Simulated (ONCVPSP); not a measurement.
## Pseudopotential generation for Mo: ONCV, PBEsol, fully relativistic.

ONCVPSP 4.0.1 was run on this input:

```
# ATOM AND REFERENCE CONFIGURATION
# atsym  z   nc   nv     iexc    psfile
  Mo 42.00    8    1  -116133      upf
#
#   n    l    f
    1    0    2.00
    2    0    2.00
    2    1    6.00
    3    0    2.00
    3    1    6.00
    3    2   10.00
    4    0    2.00
    4    1    6.00
    4    2    6.00
#
# PSEUDOPOTENTIAL AND OPTIMIZATION
# lmax
    2
#
#   l,   rc,      ep,       ncon, nbas, qcut
    0    1.85    0.04    4    8    2.80
    1    1.70    0.32    4    8    5.70
    2    2.00    0.00    4    9    6.80
#
# LOCAL POTENTIAL
# lloc, lpopt,  rc(5),   dvloc0
    4    2    1.45   -1.00
#
# VANDERBILT-KLEINMAN-BYLANDER PROJECTORs
# l, nproj, debl
    0    2    3.10
    1    1    3.10
    2    3    3.50
#
# MODEL CORE CHARGE
# icmod, fcfact, rcfact
    0    0.00    0.00
#
# LOG DERIVATIVE ANALYSIS
# epsh1, epsh2, depsh
   -2.00    5.00    0.02
#
# OUTPUT GRID
# rlmax, drl
    6.00    0.01
#
# TEST CONFIGURATIONS
# ncnf
    4
# nvcnf
#   n    l    f
    2
    4    2    5.00
    5    0    1.00
#
    1
    4    2    5.00
#
    1
    4    2    4.00
#
    2
    4    2    5.00
    5    0    0.50
#
```

Command:

```bash
oncvpspr.x < Mo.dat > Mo.out
```

Resulting log (shortened: citation, most of the input echo, consistency checks and plot data are left out):

```
ONCVPSP  (Optimized Norm-Conservinng Vanderbilt PSeudopotential)
relativistic version 4.0.1

#   n    l    f        energy (Ha)
    1    0    2.00    -7.2758597D+02
    2    0    2.00    -1.0267306D+02
    2    1    6.00    -9.0551695D+01    -9.4464072D+01
    3    0    2.00    -1.7398764D+01
    3    1    6.00    -1.3631174D+01    -1.4275539D+01
    3    2   10.00    -7.9828820D+00    -8.1049196D+00
    4    0    2.00    -2.2827667D+00
    4    1    6.00    -1.3085843D+00    -1.3994115D+00
    4    2    6.00    -8.2300921D-02    -8.9020218D-02

Reference configufation results
  iterations    36
  all-electron total energy (Ha)   -4.04699116D+03

Begin loop to  construct optimized pseudo wave functions
and semi-local pseudopoentials for all angular momenta

   Wellstate for l =  0  n =  5 kap= -1
     eigenvalue =   0.0400
     asymptotic potential =   0.5400
     half-point radius =  3.5335

   Wellstate for l =  0  n =  7 kap= -1
     eigenvalue =   3.1400
     asymptotic potential =   3.6400
     half-point radius =  3.6717

Calculating optimized projector #   1

 for l=   0

    Fraction of norm inside rc  0.113592
    Optimizing pswf for qcut=   2.80 a_B^-1,  ecut=   3.91 Ha

optimize: ERROR ps0norm > uunorm, code will stop
```

The run stopped because the continuity conditions at rc already need more norm inside rc than the all-electron wave has, so norm conservation cannot be met.

The run took about 0.36 s on one core of a shared server CPU.
